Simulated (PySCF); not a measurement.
Level of theory: B3LYP-D3(BJ)/def2-TZVP run with PySCF. Isolated molecules, 0 K electronic values unless said otherwise. B3LYP has the VWN-RPA correlation part, as in Gaussian. Excitations are Tamm–Dancoff values on a coarser integration grid. The basis has no diffuse functions, so Rydberg states are missing or too high.

Reference species (SMILES): `C1N=[SiH][SiH2]1` (neutral, multiplicity 1).

| Item | Result |
|---|---|
| S1 oscillator strength | 0.000 |
| T1 excitation (TDA) | 2.48 eV |
| S1 excitation (TDA) | 3.08 eV |

After one change: the S1 oscillator strength is nearly the same; the T1 excitation (TDA) rises by 0.16 eV; the S1 excitation (TDA) falls by 0.11 eV.

Problem. What was changed between the two runs? The new species is one of these.
(A) `C1=N[SiH2][SiH2]1`
(B) `N[SiH]=C=[SiH2]`
(C) `C=N[SiH]=[SiH2]` (C–N–Si–Si torsion 168°)
(D) `[H]/N=[SiH]\C=[SiH2]` (N–Si–C–Si torsion 180°)

Solution. B, `N[SiH]=C=[SiH2]`
